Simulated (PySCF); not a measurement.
# Computed spin Hamiltonian

C7H4N (doublet state).
Geometry (GFN2-xTB, Å), atoms numbered from 1 in this order:
```xyz
12
C7H4N angstrom
C     -3.5139   -0.1054   -0.1827
C     -2.7129    0.8786    0.1199
C     -1.3031    0.7438    0.1384
C     -0.1029    0.5864    0.1433
C      1.2879    0.4469    0.1599
C      1.9102   -0.7093   -0.1339
C      3.3072   -0.8284   -0.1117
N      4.4507   -0.9311   -0.0946
H     -3.4523   -1.1305   -0.4644
H     -3.0876    1.8648    0.3765
H      1.8615    1.3274    0.4246
H      1.3565   -1.5997   -0.4012
```

Identity: `[H]/[C]=C\C#C/C=C/C#N` [radical].

The calculation used UKS B3LYP, pcH-1 on C H N, non-relativistic, mean-field spin-orbit, GIAO (PySCF). Isolated species at its GFN2-xTB geometry, gas phase. The geometry wasn't refined by DFT: couplings that depend on bond lengths, twists or pyramidal angles can differ widely from those at the functional's own minimum. No stability test was run, so a lower SCF solution isn't excluded.

* g1, g2, g3: 2.00169, 2.00218, 2.00273
* g_iso: 2.00220
* Form of g: rhombic: the two nearest values differ by 48 % of g3 − g1
* ⟨S²⟩: 0.7669 (exact 0.7500)
* Total energy: -323.72266 Eh

Hyperfine couplings atom by atom, in MHz; T1 to T3 are the principal values of the dipolar part; ρ(0) is the spin density at the nucleus:

```json
{"atom": "C1", "isotope": "13C", "a_iso": "333.1", "T1": "-87.7", "T2": "-58.2", "T3": "145.9", "Mulliken spin population": "1.09", "ρ(0) (bohr⁻³)": "0.2963"}
{"atom": "C2", "isotope": "13C", "a_iso": "1.2", "T1": "-20.5", "T2": "3.8", "T3": "16.7", "Mulliken spin population": "-0.16", "ρ(0) (bohr⁻³)": "0.0011"}
{"atom": "C3", "isotope": "13C", "a_iso": "120.4", "T1": "-6.9", "T2": "1.0", "T3": "5.9", "Mulliken spin population": "0.08", "ρ(0) (bohr⁻³)": "0.1071"}
{"atom": "C4", "isotope": "13C", "a_iso": "5.6", "T1": "-9.5", "T2": "2.8", "T3": "6.7", "Mulliken spin population": "-0.03", "ρ(0) (bohr⁻³)": "0.0050"}
{"atom": "C5", "isotope": "13C", "a_iso": "4.2", "T1": "-1.9", "T2": "-1.2", "T3": "3.1", "Mulliken spin population": "0.02", "ρ(0) (bohr⁻³)": "0.0037"}
{"atom": "C6", "isotope": "13C", "a_iso": "-2.5", "T1": "-6.3", "T2": "2.9", "T3": "3.3", "Mulliken spin population": "-0.04", "ρ(0) (bohr⁻³)": "-0.0022"}
{"atom": "C7", "isotope": "13C", "a_iso": "2.9", "T1": "-0.8", "T2": "-0.1", "T3": "0.9", "Mulliken spin population": "0.01", "ρ(0) (bohr⁻³)": "0.0026"}
{"atom": "N8", "isotope": "14N", "a_iso": "-0.4", "T1": "-1.3", "T2": "0.6", "T3": "0.8", "Mulliken spin population": "-0.02", "ρ(0) (bohr⁻³)": "-0.0011"}
{"atom": "H9", "isotope": "1H", "a_iso": "37.4", "T1": "-33.6", "T2": "-9.4", "T3": "43.1", "Mulliken spin population": "0.00", "ρ(0) (bohr⁻³)": "0.0084"}
{"atom": "H10", "isotope": "1H", "a_iso": "106.6", "T1": "-7.0", "T2": "-5.6", "T3": "12.6", "Mulliken spin population": "0.04", "ρ(0) (bohr⁻³)": "0.0239"}
{"atom": "H11", "isotope": "1H", "a_iso": "-0.5", "T1": "-0.9", "T2": "-0.3", "T3": "1.2", "Mulliken spin population": "0.00", "ρ(0) (bohr⁻³)": "-0.0001"}
{"atom": "H12", "isotope": "1H", "a_iso": "2.5", "T1": "-1.8", "T2": "-0.5", "T3": "2.3", "Mulliken spin population": "0.00", "ρ(0) (bohr⁻³)": "0.0006"}
```

The largest Mulliken spin populations are on C1 (+1.09), C2 (-0.16) and C3 (+0.08). C1 is the only atom above +0.15. The positive populations add up to 1.25 and the negative ones to -0.25, together 2S = 1.

Axes: g1 points within 7° of the C1–H9 bond, g2 points within 3° of the C2–C3 bond and g3 is normal to the molecular plane.

Under fast tumbling the dipolar parts average out, and these isotropic splittings remain: 1 × 1H (H10, I = 1/2, 2 lines) with 3.80 mT, 1 × 1H (H9, I = 1/2, 2 lines) with 1.34 mT and 1 × 1H (H12, I = 1/2, 2 lines) with 0.09 mT.

The 13C coupling of C1 (333.1 MHz) shows only in satellite lines or after enrichment, since that isotope makes up about 1.07 % of natural carbon.

Time: 48 s wall (with the writing of density and orbital grids); peak memory 0.89 GiB. Hardware: an Arm Neoverse V2 with one thread, shared host.
